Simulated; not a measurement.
Two members of one family (Series Nb(Se)X3), computed with an electronic-structure code in the gas phase; def2 core potentials for Nb, no spin–orbit coupling. Binding counts from free atoms in the multiplicity of their measured ground term, without zero-point energy. Names give formal oxidation states. A dash marks a value that wasn't run or was left out as unsound. The structures are stationary points that may keep the symmetry of their start. Remarks come from the PBE and PBE0 runs and from stability tests at other levels; not every state was tested. HOMO above LUMO (over both spins in singlets and doublets, within one spin in higher multiplets; at PBE or PBE0), or a gap under 0.15 eV within one spin, warns that the state may not be the lowest or that an electron is smeared out.

First: NbSe(SMe)3 (singlet, charge 0, PBE-D4/def2-SVP geometry).

```tsv
atom	x (Å)	y (Å)	z (Å)
Nb1	-0.165	-0.305	0.147
Se2	0.870	1.566	-0.703
S3	-0.738	0.045	2.401
C4	-1.190	1.821	2.586
H5	-0.302	2.456	2.400
H6	-1.546	1.961	3.626
H7	-1.997	2.093	1.881
S8	1.276	-2.158	-0.001
C9	2.998	-1.548	0.234
H10	3.273	-0.875	-0.601
H11	3.659	-2.436	0.242
H12	3.091	-1.008	1.194
S13	-2.125	-0.758	-1.072
C14	-1.813	-0.281	-2.823
H15	-1.648	0.811	-2.889
H16	-2.711	-0.567	-3.403
H17	-0.932	-0.818	-3.220
```

```
              level  HOMO (eV)  LUMO (eV)  gap (eV)  vertical IE (eV)  binding per atom (eV)
    PBE-D4/def2-SVP      -5.93      -3.24      2.69              8.18                   3.97
   PBE-D4/def2-TZVP      -5.98      -3.32      2.66                 –                   3.96
r2SCAN-D4/def2-TZVP      -6.24      -3.30      2.94                 –                   3.86
   PBE0-D4/def2-SVP      -7.08      -2.66      4.42              8.60                   3.86
  PBE0-D4/def2-TZVP      -7.08      -2.68      4.40                 –                   3.84
```

Metal–donor distances: 1 × Se 2.30 Å, 3 × S 2.35 Å. Remarks: gap within one spin near zero at PBE or PBE0 (+1 doublet).

Second: NbSe(OSiH3)3 (singlet, charge 0, PBE-D4/def2-SVP geometry).

```xyz
17

Nb    0.023    0.048   -0.246
Se    0.290    0.459   -2.506
O    -0.188    1.710    0.637
Si   -0.297    3.396    0.779
H    -0.072    4.024   -0.567
H     0.749    3.856    1.754
H    -1.663    3.742    1.298
O     1.570   -0.850    0.376
Si    3.104   -1.561    0.261
H     3.567   -1.514   -1.168
H     3.004   -2.984    0.733
H     4.050   -0.799    1.144
O    -1.516   -1.033   -0.023
Si   -2.866   -1.930   -0.519
H    -3.010   -1.829   -2.010
H    -4.082   -1.373    0.165
H    -2.663   -3.361   -0.107
```

Problem. Estimate the same table for the second.

Solution. 
```json
{"level": "PBE-D4/def2-SVP", "HOMO (eV)": "-5.84", "LUMO (eV)": "-2.44", "gap (eV)": "3.41", "vertical IE (eV)": "8.57", "binding per atom (eV)": "3.85"}
{"level": "PBE-D4/def2-TZVP", "HOMO (eV)": "-5.94", "LUMO (eV)": "-2.59", "gap (eV)": "3.36", "vertical IE (eV)": "–", "binding per atom (eV)": "3.84"}
{"level": "r2SCAN-D4/def2-TZVP", "HOMO (eV)": "-6.21", "LUMO (eV)": "-2.54", "gap (eV)": "3.66", "vertical IE (eV)": "–", "binding per atom (eV)": "3.81"}
{"level": "PBE0-D4/def2-SVP", "HOMO (eV)": "-6.95", "LUMO (eV)": "-1.76", "gap (eV)": "5.19", "vertical IE (eV)": "8.74", "binding per atom (eV)": "3.73"}
{"level": "PBE0-D4/def2-TZVP", "HOMO (eV)": "-7.01", "LUMO (eV)": "-1.87", "gap (eV)": "5.14", "vertical IE (eV)": "–", "binding per atom (eV)": "3.73"}
```

Metal–donor distances: 1 × Se 2.31 Å, 3 × O 1.89 Å. Remarks: gap within one spin near zero at PBE or PBE0 (+1 doublet).

Wall-clock times with 17 atoms in the input: PBE-D4/def2-TZVP single point (2 runs), 8 to 9.1 s each; r2SCAN-D4/def2-TZVP single point (2 runs), 14 to 20 s each; PBE-D4/def2-SVP single point (6 runs), 3.5 to 21 s each; PBE0-D4/def2-TZVP single point (2 runs), 15 to 38 s each; PBE0-D4/def2-SVP single point (7 runs), 6 to 50 s each; PBE-D4/def2-SVP relaxation (2 runs), 39 to 55 s each. They ran on 4 threads of Arm Neoverse V2 or Intel Xeon at 2.5 GHz. Launch command: `dft run in.yaml --threads 4 --pin off --events-out ev --progress --plain --max-ram 4787MiB`. This isn't a like-for-like benchmark. The hosts were shared, and the program was a development build.
